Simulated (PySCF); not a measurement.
## ²⁹Si chemical shifts

All values are calculated (PySCF 2.14.0 with density-fitted response routines): shielding tensors at PBE0/pcSseg-1 (GIAO), GFN2-xTB geometry. No solvent model, one conformer, rapidly exchanging positions averaged, no relativistic terms.

Shieldings were converted by a linear fit to measured shifts: ²⁹Si (scatter 8.9 ppm rms, 25.8 ppm with the 6 outliers that the fit left out vs TMS, solution or neat liquid). A few per cent of atoms miss by over 2 rms, more outside the fitted compound classes.

(1) Give the ²⁹Si shifts of `N#CC#C[SiH2][C@@H]([SiH3])S[SiH3]`, `FCC#C[C@@H]1[SiH2][C@@H]1[SiH2]Cl`, `N#C/C([SiH3])=C(\[SiH2]F)C(F)F`, `FCC1=C[SiH2]S1`.

(2) Order these by ²⁹Si shift, lowest first.
A. F[Si@@H]1CC=CS1
B. F[C@@H]1[SiH2]C=CS1
C. C/N=C/C1=C[C@@]2([SiH3])C=C[C@@H]12
D. CCO[SiH2]O[C@@H]1C[C@H](F)O1

## Answers

(1) 
| compound | environment | δ (ppm) |
| --- | --- | --- |
| [N:1]#[C:2][C:3]#[C:4][SiH2:5][C@@H:6]([SiH3:7])[S:8][SiH3:9] | Si9: silicon bonded to S, 3 H | -49.6 |
| [N:1]#[C:2][C:3]#[C:4][SiH2:5][C@@H:6]([SiH3:7])[S:8][SiH3:9] | Si7: silicon bonded to C, 3 H | -60.8 |
| [N:1]#[C:2][C:3]#[C:4][SiH2:5][C@@H:6]([SiH3:7])[S:8][SiH3:9] | Si5: silicon bonded to 2 C, 2 H | -65.9 |
| [F:1][CH2:2][C:3]#[C:4][C@@H:5]1[SiH2:6][C@@H:7]1[SiH2:8][Cl:9] | Si8: silicon bonded to C, Cl, 2 H | -19.4 |
| [F:1][CH2:2][C:3]#[C:4][C@@H:5]1[SiH2:6][C@@H:7]1[SiH2:8][Cl:9] | Si6: silicon bonded to 2 C, 2 H, in a 3-membered ring | -114.4 |
| [N:1]#[C:2]/[C:3]([SiH3:4])=[C:5](\[SiH2:6][F:7])[CH:8]([F:9])[F:10] | Si6: silicon bonded to C, F, 2 H | -14.9 |
| [N:1]#[C:2]/[C:3]([SiH3:4])=[C:5](\[SiH2:6][F:7])[CH:8]([F:9])[F:10] | Si4: silicon bonded to C, 3 H | -61.6 |
| FCC1=C[SiH2]S1 | silicon bonded to C, S, 2 H, in a 4-membered ring | -32.6 |

(2) C (-67.6 ppm, silicon bonded to C, 3 H), D (-35.9 ppm, silicon bonded to 2 O, 2 H), B (-22.9 ppm, silicon bonded to 2 C, 2 H, in a 5-membered ring), A (27.8 ppm, silicon bonded to C, F, S, H, in a 5-membered ring).

Time and hardware: 8 timed runs behind this (PBE0/pcSseg-1 NMR shielding; inputs of 11 to 21 atoms) took 26 s to 2.1 min of wall time each (median 53 s), on one thread of various Arm Neoverse processors. The hosts were shared with other jobs, which can slow a run.
